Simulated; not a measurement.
Calculated with an electronic-structure code (gas phase, PBE0-D4/def2-TZVP geometries, no zero-point term in ΔE). CCSD(T)/CBS adds triple-zeta CCSD(T) − MP2 to the extrapolated MP2 energy (def2 sets, frozen cores). This one scheme is used for every species. DFT in def2-TZVPP. B3LYP here is the variant with VWN-RPA as its local correlation; programs differ in this. HSE06 is defined as in plane-wave codes. def2 core potentials past Kr. For Sn outer-core shells are correlated without core-valence functions, which leaves a few kJ/mol of doubt a bond. One conformer a species, not always the lowest.

`CCC=S` + `[NH2][SnH3]` → `CC[NH][SnH3]` + `C=S`  (substitution at a C–C bond)

```json
{"level": "LDA (SPW92)", "ΔE (kJ/mol)": "65.5", "difference from CCSD(T)/CBS": "7.5"}
{"level": "revPBE-D4", "ΔE (kJ/mol)": "60.9", "difference from CCSD(T)/CBS": "2.9"}
{"level": "BLYP-D4", "ΔE (kJ/mol)": "58.7", "difference from CCSD(T)/CBS": "0.7"}
{"level": "r2SCAN-D4", "ΔE (kJ/mol)": "65.9", "difference from CCSD(T)/CBS": "7.9"}
{"level": "B97M-V", "ΔE (kJ/mol)": "66.0", "difference from CCSD(T)/CBS": "8.0"}
{"level": "PBE0-D4", "ΔE (kJ/mol)": "63.6", "difference from CCSD(T)/CBS": "5.6"}
{"level": "B3LYP-D4", "ΔE (kJ/mol)": "59.7", "difference from CCSD(T)/CBS": "1.7"}
{"level": "r2SCAN0-D4", "ΔE (kJ/mol)": "65.5", "difference from CCSD(T)/CBS": "7.5"}
{"level": "HSE06-D4", "ΔE (kJ/mol)": "63.7", "difference from CCSD(T)/CBS": "5.7"}
{"level": "BHLYP-D4", "ΔE (kJ/mol)": "59.8", "difference from CCSD(T)/CBS": "1.8"}
{"level": "CAM-B3LYP-D4", "ΔE (kJ/mol)": "59.5", "difference from CCSD(T)/CBS": "1.5"}
{"level": "ωB97X-V", "ΔE (kJ/mol)": "59.5", "difference from CCSD(T)/CBS": "1.5"}
{"level": "ωB97M-V", "ΔE (kJ/mol)": "60.8", "difference from CCSD(T)/CBS": "2.8"}
{"level": "B2PLYP", "ΔE (kJ/mol)": "61.5", "difference from CCSD(T)/CBS": "3.5"}
{"level": "PBE", "ΔE (kJ/mol)": "64.4", "difference from CCSD(T)/CBS": "6.4"}
{"level": "revPBE", "ΔE (kJ/mol)": "64.0", "difference from CCSD(T)/CBS": "6.0"}
{"level": "BLYP", "ΔE (kJ/mol)": "60.9", "difference from CCSD(T)/CBS": "2.9"}
{"level": "r2SCAN", "ΔE (kJ/mol)": "66.3", "difference from CCSD(T)/CBS": "8.3"}
{"level": "PBE0", "ΔE (kJ/mol)": "64.7", "difference from CCSD(T)/CBS": "6.7"}
{"level": "B3LYP", "ΔE (kJ/mol)": "61.5", "difference from CCSD(T)/CBS": "3.5"}
{"level": "r2SCANh", "ΔE (kJ/mol)": "66.2", "difference from CCSD(T)/CBS": "8.2"}
{"level": "r2SCAN0", "ΔE (kJ/mol)": "66.0", "difference from CCSD(T)/CBS": "8.0"}
{"level": "HSE06", "ΔE (kJ/mol)": "64.7", "difference from CCSD(T)/CBS": "6.7"}
{"level": "BHLYP", "ΔE (kJ/mol)": "61.5", "difference from CCSD(T)/CBS": "3.5"}
{"level": "CAM-B3LYP", "ΔE (kJ/mol)": "60.7", "difference from CCSD(T)/CBS": "2.7"}
{"level": "LC-ωPBE", "ΔE (kJ/mol)": "62.7", "difference from CCSD(T)/CBS": "4.7"}
{"level": "RPA@PBE/def2-TZVPP", "ΔE (kJ/mol)": "50.5", "difference from CCSD(T)/CBS": "-7.5"}
{"level": "HF/def2-SVP", "ΔE (kJ/mol)": "51.2", "difference from CCSD(T)/CBS": "-6.8"}
{"level": "MP2/def2-SVP", "ΔE (kJ/mol)": "55.3", "difference from CCSD(T)/CBS": "-2.7"}
{"level": "CCSD/def2-SVP", "ΔE (kJ/mol)": "48.3", "difference from CCSD(T)/CBS": "-9.7"}
{"level": "CCSD(T)/def2-SVP", "ΔE (kJ/mol)": "48.6", "difference from CCSD(T)/CBS": "-9.4"}
{"level": "MP2/def2-TZVPP", "ΔE (kJ/mol)": "62.2", "difference from CCSD(T)/CBS": "4.2"}
{"level": "SCS-MP2/def2-TZVPP", "ΔE (kJ/mol)": "58.5", "difference from CCSD(T)/CBS": "0.5"}
{"level": "CCSD/def2-TZVPP", "ΔE (kJ/mol)": "56.7", "difference from CCSD(T)/CBS": "-1.3"}
{"level": "CCSD(T)/def2-TZVPP", "ΔE (kJ/mol)": "57.0", "difference from CCSD(T)/CBS": "-1.0"}
{"level": "HF/def2-QZVPP", "ΔE (kJ/mol)": "59.7", "difference from CCSD(T)/CBS": "1.7"}
{"level": "MP2/def2-QZVPP", "ΔE (kJ/mol)": "62.7", "difference from CCSD(T)/CBS": "4.7"}
{"level": "SCS-MP2/def2-QZVPP", "ΔE (kJ/mol)": "59.1", "difference from CCSD(T)/CBS": "1.1"}
{"level": "HF/CBS(def2)", "ΔE (kJ/mol)": "59.6", "difference from CCSD(T)/CBS": "1.6"}
{"level": "CCSD/CBS(def2)", "ΔE (kJ/mol)": "57.7", "difference from CCSD(T)/CBS": "-0.3"}
{"level": "CCSD(T)/CBS", "ΔE (kJ/mol)": "58.0", "difference from CCSD(T)/CBS": "0"}
```

Problem. What do rigid-rotor, harmonic-oscillator terms from PBE0-D4/def2-TZVP frequencies (298.15 K, 1 bar) make of the CCSD(T)/CBS value? (An estimate is asked.)

Solution. Computed: ΔZPE = -2.2 kJ/mol, ΔH = +56.5 kJ/mol, ΔS = -10 J/(mol·K), ΔG = +59.5 kJ/mol.

Largest T1 diagnostic among the species: 0.016.

Leaving LDA and LC-ωPBE aside and taking each functional with its dispersion term where it has one, the values spread over 7.3 kJ/mol, from BLYP-D4 to B97M-V. At CCSD(T), def2-SVP lies −9.4 kJ/mol from the extrapolated value and def2-TZVPP −1.0 kJ/mol.

CCSD(T)/CBS has its own doubt, a few kJ/mol and more with outer-core shells, so smaller differences from it don't rank the levels.

Wall times of runs on species here (4 to 13 atoms): revPBE-D4/def2-TZVPP single point (4 runs), 0.55 to 2.7 s each on 2 to 4 threads; PBE0-D4/def2-TZVPP single point (4 runs), 0.6 to 3.5 s each on 2 to 4 threads; CAM-B3LYP-D4/def2-TZVPP single point (4 runs), 0.75 to 4.1 s each on 2 to 4 threads; wB97X-V/def2-TZVPP single point (4 runs), 1.9 to 9.5 s each on 2 to 4 threads; CCSD(T)/def2-QZVPP single point, 19 s on 2 threads; PBE0-D4/def2-TZVP vibrational analysis (4 runs), 12 s to 3.5 min each on 2 to 4 threads. They ran on various AMD EPYC and Arm Neoverse processors (where recorded). Some hosts were shared, and the program was a development build.
